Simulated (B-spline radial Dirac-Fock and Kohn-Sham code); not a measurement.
**Auger decay of the 4p1/2 hole in Md²⁺**

System: Md²⁺, configuration 1s2 2s2 2p6 3s2 3p6 3d10 4s2 4p6 4d10 4f14 5s2 5p6 5d10 5f13 6s2 6p6, inside a Watson sphere of charge -2 and radius 1.6 Å (a model of the Madelung potential; inside it an electron's potential energy is raised by 18.0 eV).

Input file task.json (cfg lists n, l and occupation; rrms is the nuclear radius in fm):

```json
{"items": [{
  "Z": 101,
  "q": 2,
  "cfg": [[1, 0, 2], [2, 0, 2], [2, 1, 6], [3, 0, 2], [3, 1, 6], [3, 2, 10], [4, 0, 2], [4, 1, 6], [4, 2, 10], [4, 3, 14], [5, 0, 2], [5, 1, 6], [5, 2, 10], [5, 3, 13], [6, 0, 2], [6, 1, 6]],
  "A": 258,
  "rrms": 5.8921,
  "watson": [-2, 1.6],
  "do": ["binding", "quiet", "decay"],
  "holes": ["K", "L1", "L2", "L3", "M1", "M2", "M3", "M4", "M5", "N1", "N2", "N3", "N4", "N5", "N6", "N7"]
}]}
```

Command: `python xray_run.py task.json out`

Calculated with a radial B-spline solver, using one-electron (LDA, Dirac) transition rates at Dirac-Fock energies. Kinetic energies are configuration averages from the vacuum level; the two-hole energies are estimated from single-hole states.

| transition | kinetic energy (eV) | width (meV) | share (%) |
| --- | --- | --- | --- |
| N2-N4N6 | – | 561 | 4.5 |
| N2-N4N7 | – | 1920 | 15.3 |
| N2-N3O3 | 86.03 | 319 | 2.6 |
| N2-N5N6 | – | 1100 | 8.8 |
| N2-N5N7 | – | 299 | 2.4 |
| N2-N4O1 | 213.8 | 734 | 5.9 |
| N2-N3O5 | 229.4 | 291 | 2.3 |
| N2-N4O2 | 300.6 | 615 | 4.9 |
| N2-N5O2 | 370.3 | 503 | 4.0 |
| N2-N4O3 | 404.2 | 627 | 5.0 |
| N2-N4O4 | 533.0 | 323 | 2.6 |
| N2-N4O5 | 548.0 | 431 | 3.5 |
| N2-N4O7 | 693.6 | 238 | 1.9 |
| N2-N6O2 | – | 432 | 3.5 |
| N2-N7O2 | – | 650 | 5.2 |
| N2-N7O4 | – | 314 | 2.5 |

A dash stands for an energy that rests on an unreliable hole state.

Coster-Kronig rates are the weakest part of this model and often come out 1.5 to 2.5 times too large. Super-Coster-Kronig decay this fast strains the one-particle picture, and such widths tend to come out too large. The listed channels hold 75 % of the non-radiative rate. Summed by principal shells, of 12.5 eV in all: NNO 56.1 %, NNN 33.1 %, NNP 5.4 %, NOO 4.7 %, NOP 0.7 %.
